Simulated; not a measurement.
Values are calculated unless marked as measured or tabulated.
All-electron atom: neutral curium in [Rn] 5f7 6d1 7s2 (the NIST ground configuration).

Code: a radial shooting solver on a logarithmic mesh with Libxc functionals. Model: Dirac Kohn-Sham, exchange-only B88, spin-unpolarised, spherical densities, finite nucleus; open shells fill j = l - 1/2 first; Fermi nuclear charge, rms radius 5.8153 fm.

Energy parts (hartree):
part                   energy
total             -31335.6123
kinetic            39263.1063
electron-nucleus  -81691.4445
Hartree            11606.9188
exchange            -514.1929

Orbitals (lengths in bohr, moments of r in powers of bohr; <r^-3> diverges for s and p1/2):
[
 {"orbital": "1s1/2", "occ.": "2", "eigenvalue (hartree)": "-4717.513", "<r^-3>": "-", "small-component weight": "1.41e-01"},
 {"orbital": "2s1/2", "occ.": "2", "eigenvalue (hartree)": "-895.6838", "<r^-3>": "-", "small-component weight": "3.35e-02"},
 {"orbital": "2p1/2", "occ.": "2", "eigenvalue (hartree)": "-866.1153", "<r^-3>": "-", "small-component weight": "3.37e-02"},
 {"orbital": "2p3/2", "occ.": "4", "eigenvalue (hartree)": "-691.9181", "<r^-3>": "41300", "small-component weight": "2.79e-02"},
 {"orbital": "3s1/2", "occ.": "2", "eigenvalue (hartree)": "-229.2247", "<r^-3>": "-", "small-component weight": "1.16e-02"},
 {"orbital": "3p1/2", "occ.": "2", "eigenvalue (hartree)": "-215.4829", "<r^-3>": "-", "small-component weight": "1.15e-02"},
 {"orbital": "3p3/2", "occ.": "4", "eigenvalue (hartree)": "-174.9000", "<r^-3>": "10440", "small-component weight": "9.85e-03"},
 {"orbital": "3d3/2", "occ.": "4", "eigenvalue (hartree)": "-153.0264", "<r^-3>": "1866", "small-component weight": "9.74e-03"},
 {"orbital": "3d5/2", "occ.": "6", "eigenvalue (hartree)": "-144.9954", "<r^-3>": "1399", "small-component weight": "9.33e-03"},
 {"orbital": "4s1/2", "occ.": "2", "eigenvalue (hartree)": "-59.87910", "<r^-3>": "-", "small-component weight": "4.27e-03"},
 {"orbital": "4p1/2", "occ.": "2", "eigenvalue (hartree)": "-53.55292", "<r^-3>": "-", "small-component weight": "4.17e-03"},
 {"orbital": "4p3/2", "occ.": "4", "eigenvalue (hartree)": "-42.74496", "<r^-3>": "2820", "small-component weight": "3.52e-03"},
 {"orbital": "4d3/2", "occ.": "4", "eigenvalue (hartree)": "-32.65922", "<r^-3>": "477.5", "small-component weight": "3.30e-03"},
 {"orbital": "4d5/2", "occ.": "6", "eigenvalue (hartree)": "-30.70077", "<r^-3>": "347.8", "small-component weight": "3.15e-03"},
 {"orbital": "4f5/2", "occ.": "6", "eigenvalue (hartree)": "-17.41956", "<r^-3>": "88.20", "small-component weight": "2.81e-03"},
 {"orbital": "4f7/2", "occ.": "8", "eigenvalue (hartree)": "-16.89082", "<r^-3>": "82.06", "small-component weight": "2.75e-03"},
 {"orbital": "5s1/2", "occ.": "2", "eigenvalue (hartree)": "-13.58723", "<r^-3>": "-", "small-component weight": "1.43e-03"},
 {"orbital": "5p1/2", "occ.": "2", "eigenvalue (hartree)": "-11.04086", "<r^-3>": "-", "small-component weight": "1.33e-03"},
 {"orbital": "5p3/2", "occ.": "4", "eigenvalue (hartree)": "-8.34768", "<r^-3>": "699.4", "small-component weight": "1.10e-03"},
 {"orbital": "5d3/2", "occ.": "4", "eigenvalue (hartree)": "-4.60147", "<r^-3>": "99.96", "small-component weight": "8.93e-04"},
 {"orbital": "5d5/2", "occ.": "6", "eigenvalue (hartree)": "-4.19944", "<r^-3>": "71.60", "small-component weight": "8.41e-04"},
 {"orbital": "5f5/2", "occ.": "6", "eigenvalue (hartree)": "-0.21758", "<r^-3>": "8.919", "small-component weight": "4.15e-04"},
 {"orbital": "5f7/2", "occ.": "1", "eigenvalue (hartree)": "-0.16708", "<r^-3>": "8.005", "small-component weight": "3.93e-04"},
 {"orbital": "6s1/2", "occ.": "2", "eigenvalue (hartree)": "-1.99125", "<r^-3>": "-", "small-component weight": "3.50e-04"},
 {"orbital": "6p1/2", "occ.": "2", "eigenvalue (hartree)": "-1.23899", "<r^-3>": "-", "small-component weight": "2.80e-04"},
 {"orbital": "6p3/2", "occ.": "4", "eigenvalue (hartree)": "-0.80672", "<r^-3>": "105.0", "small-component weight": "2.03e-04"},
 {"orbital": "6d3/2", "occ.": "1", "eigenvalue (hartree)": "-0.05640", "<r^-3>": "5.148", "small-component weight": "6.34e-05"},
 {"orbital": "6d5/2", "occ.": "0", "eigenvalue (hartree)": "-0.03742", "<r^-3>": "3.134", "small-component weight": "5.13e-05"},
 {"orbital": "7s1/2", "occ.": "2", "eigenvalue (hartree)": "-0.14040", "<r^-3>": "-", "small-component weight": "3.75e-05"}
]

The highest occupied level is 6d3/2 at -1.535 eV. The electron density at the nucleus is 8.674e+06 e/bohr^3. For comparison, the ionisation energy in NIST's Atomic Spectra Database is 5.992 eV (measured). In exact Kohn-Sham theory the highest level is minus the ionisation energy, but local and semilocal functionals leave it too shallow, through self-interaction and a potential that decays too fast; potentials with the right tail come closer. Summed over all electrons, <r^2> = 100.3 bohr^2, which gives a Langevin (diamagnetic) susceptibility term of -79.5 x 10^-6 cm^3/mol.

Beside tabulated values, note that spin-unpolarised runs miss the spin-polarisation part of the exchange energy of open shells.

The run behind this needed 0.28 s (wall time) on one thread (processor not recorded).
